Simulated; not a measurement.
Results of a calculation; reference values are marked as such.
Problem. Ionisation ladder of radium, from Ra I to Ra XXII. Each ion is in the ground configuration listed by NIST, and IE = E(next ion) - E(this ion). Code: a radial shooting solver on a logarithmic mesh with Libxc functionals. Model: Dirac Kohn-Sham, relativistic LDA (MacDonald-Vosko exchange, VWN5 correlation), spin-unpolarised, spherical densities, finite nucleus; open shells fill j = l - 1/2 first; Fermi nuclear charge, rms radius 5.7211 fm.

species            configuration  IE, Delta-SCF (eV)  <r> HOMO (bohr)
Ra I                    [Rn] 7s2               5.620             4.70
Ra II                   [Rn] 7s1              10.309             4.27
Ra III                      [Rn]                   ?             2.13
Ra IV                   [Hg] 6p5                   ?             2.06
Ra V                    [Hg] 6p4              53.561             2.00
Ra VI                   [Hg] 6p3              64.848             1.94
Ra VII                  [Hg] 6p2              84.731             1.73
Ra VIII                 [Hg] 6p1              97.801             1.69
Ra IX                       [Hg]              128.52             1.53
Ra X          [Xe] 4f14 5d10 6s1              143.19             1.50
Ra XI             [Xe] 4f14 5d10                   ?            0.973
Ra XII             [Xe] 4f14 5d9              228.92            0.957
Ra XIII            [Xe] 4f14 5d8              252.12            0.943
Ra XIV             [Xe] 4f14 5d7              275.82            0.930
Ra XV              [Xe] 4f14 5d6              300.01            0.917
Ra XVI             [Xe] 4f14 5d5              324.65            0.904
Ra XVII            [Xe] 4f14 5d4              357.37            0.874
Ra XVIII           [Xe] 4f14 5d3              383.40            0.863
Ra XIX             [Xe] 4f14 5d2                   ?            0.852
Ra XX              [Xe] 4f14 5d1              436.67            0.842
Ra XXI                 [Xe] 4f14              552.00            0.778
Ra XXII   [Kr] 4d10 4f14 5s2 5p5              581.36            0.771

Estimate the withheld Delta-SCF values.

Solution. Ra III: 32.294 eV (NIST 31); Ra IV: 42.686 eV (NIST 41); Ra XI: 206.24 eV (NIST 205); Ra XIX: 409.84 eV (NIST 409).

Beside tabulated values, note that spin-unpolarised runs miss the spin-polarisation part of the exchange energy of open shells.

Cost: 23 timed runs behind this took 0.19 to 0.23 s of wall time each (median 0.21 s), on one thread (processor not recorded).
